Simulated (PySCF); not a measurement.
The dipole of heptafluoropropyl bromide, `FC(F)(F)C(F)(F)C(F)(F)Br` from its density and from atomic charges.

Coordinates (PBE0-D3(BJ)/def2-SVP, Å) and charges (e) from the PBE0/pcSseg-1 density (PySCF):

```
atom       x       y       z  Mulliken      IAO  Hirshfeld  ESP-fitted
  F1  -2.355   0.124  -0.599   -0.2428  -0.2552    -0.0755     -0.1776
  C2  -1.340   0.043   0.247   +0.8412  +0.7915    +0.2374     +0.6289
  F3  -1.401   1.060   1.091   -0.2435  -0.2577    -0.0774     -0.1677
  F4  -1.435  -1.090   0.925   -0.2446  -0.2596    -0.0768     -0.1608
  C5  -0.019   0.091  -0.564   +0.4176  +0.4995    +0.1300     +0.1793
  F6   0.048   1.292  -1.142   -0.2557  -0.2606    -0.0742     -0.0922
  F7  -0.081  -0.857  -1.500   -0.2554  -0.2599    -0.0743     -0.0903
  C8   1.259  -0.135   0.282   +0.4673  +0.4805    +0.1657     -0.3626
  F9   1.238  -1.358   0.794   -0.2281  -0.2454    -0.0697     +0.0574
 F10   1.293   0.748   1.273   -0.2300  -0.2477    -0.0695     +0.0608
Br11   2.830   0.071  -0.825   -0.0261  +0.0146    -0.0161     +0.1247
```

**Question.** Compute μ = Σ q r for each scheme (1 e·Å = 4.803 D) and compare with the dipole of the full density.

**Answer.** The full density gives (0.45, 0.02, -0.13) D, 0.47 D in size; dipole vectors point from the negative to the positive end.

| scheme | μx | μy | μz | size (D) | share of the full size (%) | angle to the full dipole (°) |
| --- | --- | --- | --- | --- | --- | --- |
| Mulliken | 0.35 | 0.07 | -0.09 | 0.36 | 78 | 8 |
| IAO | 1.42 | 0.13 | -0.74 | 1.61 | 345 | 12 |
| Hirshfeld | 0.31 | 0.01 | -0.06 | 0.32 | 69 | 5 |
| ESP-fitted | 0.42 | 0.01 | -0.06 | 0.42 | 91 | 8 |

**Question.** Which set comes closest?

**Answer.** Length of the difference vector: ESP-fitted 0.08 D, Mulliken 0.12 D, Hirshfeld 0.15 D, IAO 1.15 D. Closest: ESP-fitted. 

**Question.** What is left for the Hirshfeld atoms' own dipoles?

**Answer.** The shares of the density sum to the whole, so what Σ q r misses lies in dipoles about the nuclei. The atomic dipoles sum to (0.45, 0.02, -0.13) − (0.31, 0.01, -0.06) = (0.14, 0.01, -0.07) D, 0.15 D in size.

**Question.** With the origin at the mean of the coordinates, (0.003, -0.001, -0.002) Å, which are the largest single terms, by size, of the Mulliken dipole along the direction of the full one?

**Answer.** C2 -5.48, C8 +2.52, F1 +2.44, F4 +1.98, F3 +1.88 D; all 11 atoms together +0.36 D. The single terms depend on the origin, their sum doesn't.

**Question.** Give the size of the full dipole in other units.

**Answer.** 0.47 D = 0.183 au = 0.097 e·Å = 1.55 × 10⁻³⁰ C·m.

Geometry: PBE0-D3(BJ)/def2-SVP, one conformer, isolated molecule. The calculation is non-relativistic, for bromine too.

The run behind these numbers computed NMR shieldings as well. The run took 20 s wall, 51 s CPU (with the writing of density and orbital grids) on an Intel Xeon 6975P-C with 2 threads, shared host, and the process peaked at 1.9 GiB of memory.

Shape of the structure used: `[F:1][C:2]([F:3])([F:4])[C:5]([F:6])([F:7])[C:8]([F:9])([F:10])[Br:11]`: F1–C2–C5–F6 65°, C2–C5–C8–F9 64°.
